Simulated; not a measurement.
Db2+, 103 electrons, occupied as [Rn] 5f14 6d2 7s1.

All-electron calculation, scalar-relativistic Kohn-Sham, r2SCAN, spin-polarised, spherical densities, finite nucleus; open shells are filled with parallel spins first (spin-orbit coupling, left out, can overturn this in heavy ions); meta-GGA in the generalised Kohn-Sham scheme; Fermi nuclear charge, rms radius 5.96 fm (estimated from 0.836 A^(1/3) + 0.57 fm). Program: a radial shooting solver on a logarithmic mesh with Libxc functionals.

Energy parts (hartree):
total: -39452.3195
kinetic: 49660.9727
electron-nucleus: -102796.7097
Hartree: 14286.2138
exchange-correlation: -602.7963

Orbitals (lengths in bohr, moments of r in powers of bohr; r(90%) holds 90 % of the orbital's charge):
| orbital | occ. | eigenvalue (hartree) | <r^2> | r(90%) |
|---|---|---|---|---|
| 1s up | 1 | -5946.508 | 0.0001756 | 0.0208 |
| 1s down | 1 | -5946.508 | 0.0001756 | 0.0208 |
| 2s up | 1 | -1175.654 | 0.002574 | 0.0730 |
| 2s down | 1 | -1175.652 | 0.002574 | 0.0730 |
| 2p up | 3 | -921.4272 | 0.002515 | 0.0743 |
| 2p down | 3 | -921.4250 | 0.002515 | 0.0743 |
| 3s up | 1 | -310.1507 | 0.01659 | 0.177 |
| 3s down | 1 | -310.1506 | 0.01659 | 0.177 |
| 3p up | 3 | -241.4063 | 0.01900 | 0.192 |
| 3p down | 3 | -241.4062 | 0.01900 | 0.192 |
| 3d up | 5 | -193.6264 | 0.01608 | 0.181 |
| 3d down | 5 | -193.6251 | 0.01608 | 0.181 |
| 4s up | 1 | -85.85954 | 0.07460 | 0.367 |
| 4s down | 1 | -85.85767 | 0.07460 | 0.367 |
| 4p up | 3 | -63.49360 | 0.09102 | 0.408 |
| 4p down | 3 | -63.49204 | 0.09102 | 0.408 |
| 4d up | 5 | -45.19541 | 0.09830 | 0.431 |
| 4d down | 5 | -45.19339 | 0.09830 | 0.431 |
| 4f up | 7 | -27.33023 | 0.09110 | 0.428 |
| 4f down | 7 | -27.32837 | 0.09109 | 0.428 |
| 5s up | 1 | -21.10580 | 0.2990 | 0.728 |
| 5s down | 1 | -21.10106 | 0.2991 | 0.728 |
| 5p up | 3 | -13.87438 | 0.3910 | 0.837 |
| 5p down | 3 | -13.87080 | 0.3911 | 0.837 |
| 5d up | 5 | -7.43433 | 0.5171 | 0.977 |
| 5d down | 5 | -7.43110 | 0.5169 | 0.977 |
| 5f up | 7 | -1.52950 | 0.9656 | 1.40 |
| 5f down | 7 | -1.51765 | 0.9447 | 1.38 |
| 6s up | 1 | -3.78992 | 1.392 | 1.58 |
| 6s down | 1 | -3.77288 | 1.376 | 1.57 |
| 6p up | 3 | -2.05289 | 2.248 | 2.04 |
| 6p down | 3 | -2.00542 | 2.168 | 2.00 |
| 6d up | 2 | -0.71988 | 5.315 | 3.24 |
| 6d down | 0 | -0.61419 | 5.189 | 3.22 |
| 7s up | 1 | -0.80086 | 8.250 | 3.87 |
| 7s down | 0 | -0.66070 | 8.782 | 4.03 |

The highest occupied level is 6d up at -19.589 eV. Summed over all electrons, <r^2> = 59.67 bohr^2, which gives a Langevin (diamagnetic) susceptibility term of -47.3 x 10^-6 cm^3/mol.

Timing: the calculation behind this took 0.33 s (wall time) on one thread (processor not recorded).
